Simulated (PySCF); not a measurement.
What settings do to a single point of [RaCl3]−

The sound run of [RaCl3]− (singlet) uses PySCF 2.14.0, RKS PBE, Ra CRENBL with ECP78, Cl def2-SVP; non-relativistic Hamiltonian with scalar-relativistic core potentials where named; density fitting; no spin-orbit coupling, grid (50, 194), threshold 1e-8 Eh and 55 cycles, at the relaxed geometry:

```xyz
4

Ra    0.0000    0.0000    0.0000
Cl    2.9326    0.0000    0.0000
Cl   -1.4663    2.5397    0.0000
Cl   -1.4663   -2.5397    0.0000
```

There Ra1 has a Mulliken charge of 0.61 e and the dipole about the centre of mass is 0.00 D. Each run below changes one thing and starts from free metal ions and neutral atoms unless it says otherwise; with 55 cycles, smearing, a level shift and second-order steps follow where DIIS fails, and their cycles count. Energy shifts count from the sound run.

```json
{"change": "start from a density of up to 30 smeared cycles (not counted)", "outcome": "converged", "cycles": "7", "energy shift (eV)": "0.0000", "largest force component (eV/Å)": "0.01", "charge on Ra1 (e)": "0.61", "dipole about the centre of mass (D)": "0.00"}
{"change": "cycle limit 8", "outcome": "not converged", "cycles": "8", "energy shift (eV)": "–", "largest force component (eV/Å)": "–", "charge on Ra1 (e)": "–", "dipole about the centre of mass (D)": "–"}
{"change": "all coordinates × 0.94", "outcome": "converged", "cycles": "10", "energy shift (eV)": "0.36", "largest force component (eV/Å)": "1.49", "charge on Ra1 (e)": "0.56", "dipole about the centre of mass (D)": "0.00"}
{"change": "Cl3 put 1.1 Å from Ra1, limit 83 cycles", "outcome": "converged", "cycles": "13", "energy shift (eV)": "164.05", "largest force component (eV/Å)": "476.80", "charge on Ra1 (e)": "0.86", "dipole about the centre of mass (D)": "4.75"}
```

(1) How does the run with this change end: grid (99, 590)?

Unsound on purpose, so not properties of the compound: Cl3 put 1.1 Å from Ra1, limit 83 cycles.

Forces carry noise of the integration grid, about 0.01 to 0.03 eV/Å.

No frequency check is given that shows the relaxed geometry to be a minimum.

Results:

(1) outcome converged, cycles 11, energy shift (eV) -0.0195, largest force component (eV/Å) 0.00, charge on Ra1 (e) 0.61, dipole about the centre of mass (D) 0.00.

Run times: 7 timed runs behind this (inputs of 4 atoms; 1 unconverged or failed) lasted 1 to 9.2 s of wall time each (median 3.5 s), on 2 threads of Arm Neoverse V1. The hosts were shared with other jobs.
